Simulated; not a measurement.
Reactions of ClH2NS2W, SMILES `[NH2][W](=[S])(=[S])[Cl]`.

Isolated molecules relaxed with PBE0-D4/def2-TZVP; ΔE leaves out vibrations. CBS: MP2 limit from def2 TZ/QZ plus the TZ coupled-cluster correction, frozen cores. This one scheme is used for every species. Functionals use def2-TZVPP. B3LYP here is the variant with VWN-RPA as its local correlation; programs differ in this. def2 core potentials past Kr. For W outer-core shells are correlated without core-valence functions, which leaves a few kJ/mol of doubt a bond. One conformer a species, not always the lowest.

| reaction | CCSD(T)/CBS(def2) (kJ/mol) |
| --- | --- |
| `[NH2][W](=[S])(=[S])[Cl]` + CH₄ → `[CH3][W](=[S])(=[S])[Cl]` + NH₃ | 94 |
| `[NH2][W](=[S])(=[S])[Cl]` + H₂O → `[OH][W](=[S])(=[S])[Cl]` + NH₃ | ? |
| `[NH2][W](=[S])(=[S])[Cl]` + CH₄ → `[CH3][W]([NH2])(=[S])=[S]` + HCl | 136 |
| `[NH2][W](=[S])(=[S])[Cl]` + H₂O → `[NH2][W]([OH])(=[S])=[S]` + HCl | 40 |
| `[NH2][W](=[S])(=[S])[Cl]` + H–F → `[F][W](=[S])(=[S])[Cl]` + NH₃ | -18 |
| `[NH2][W](=[S])(=[S])[Cl]` + HCl → `[S]=[W](=[S])([Cl])[Cl]` + NH₃ | -36 |
| `[NH2][W](=[S])(=[S])[Cl]` + CH₃OH → `C[O][W]([NH2])(=[S])=[S]` + HCl | ? |
| `[NH2][W](=[S])(=[S])[Cl]` + NH₃ → `[NH2][W]([NH2])(=[S])=[S]` + HCl | 62 |

(1) Fill in the missing values. (Estimate.)

Largest T1 diagnostic: 0.022, for `[NH2][W]([OH])(=[S])=[S]`.

Answers

(1) The calculation gave: `[NH2][W](=[S])(=[S])[Cl]` + H₂O → `[OH][W](=[S])(=[S])[Cl]` + NH₃: -7.6 kJ/mol; `[NH2][W](=[S])(=[S])[Cl]` + CH₃OH → `C[O][W]([NH2])(=[S])=[S]` + HCl: +22.9 kJ/mol.

Wall times of runs on species here (2 to 11 atoms): PBE0-D4/def2-TZVPP single point (15 runs), 0.15 to 5.5 s each; PBE0-D4/def2-TZVP relaxation (15 runs), 0.65 s to 1.7 min each; PBE0-D4/def2-TZVP vibrational analysis (15 runs), 0.8 s to 3.5 min each; CCSD(T)/def2-TZVPP single point (15 runs), 0.25 s to 10 min each. They ran on 2 to 8 threads of various AMD EPYC, Arm Neoverse and Intel Xeon processors (where recorded). Some hosts were shared, and the program was a development build.
